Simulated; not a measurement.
Values are calculated unless marked as measured or tabulated.
All-electron atom: Cn in [Rn] 5f14 6d9.5 7s2 7p0.5 (fractional occupations, a model configuration). Code: a radial shooting solver on a logarithmic mesh with Libxc functionals. Model: scalar-relativistic Kohn-Sham, r2SCAN, spin-polarised, spherical densities, finite nucleus; open shells are filled with parallel spins first (spin-orbit coupling, left out, can overturn this in heavy ions); meta-GGA in the generalised Kohn-Sham scheme; Fermi nuclear charge, rms radius 6.07 fm (estimated from 0.836 A^(1/3) + 0.57 fm).

Unscreened Slater integrals over Kohn-Sham orbitals (hartree). They are taken over the spin-up orbitals.

integral       value
F0(7p,7p)    0.20482
F2(7p,7p)    0.10352
F0(7p,6d)    0.26463
F2(7p,6d)   0.076368
G1(7p,6d)   0.037485
G3(7p,6d)   0.027784
F0(7p,7s)    0.25333
G1(7p,7s)    0.10497
F0(7p,6p)    0.27213
F2(7p,6p)   0.048332
G0(7p,6p)  0.0066239
G2(7p,6p)  0.0090925
F0(6d,6d)    0.52846
F2(6d,6d)    0.27732
F4(6d,6d)    0.18465
F0(6d,7s)    0.42640
G2(6d,7s)    0.14781
F0(6d,6p)    0.61332
F2(6d,6p)    0.29719
G1(6d,6p)    0.33232
G3(6d,6p)    0.20895
F0(7s,7s)    0.37608
F0(7s,6p)    0.46066
G1(7s,6p)   0.051503
F0(6p,6p)    0.76932
F2(6p,6p)    0.42121

Derived for the open shells (J is the average intra-shell exchange parameter used in DFT+U). 6d: Racah B = F2/49 - 5 F4/441 = 0.003566 hartree, C = 35 F4/441 = 0.01465 hartree, C/B = 4.11, F4/F2 = 0.666, J = (F2 + F4)/14 = 0.03300 hartree. 7p: J = F2/5 = 0.02070 hartree.

The run behind this took 0.39 s of wall time on one thread (processor not recorded).
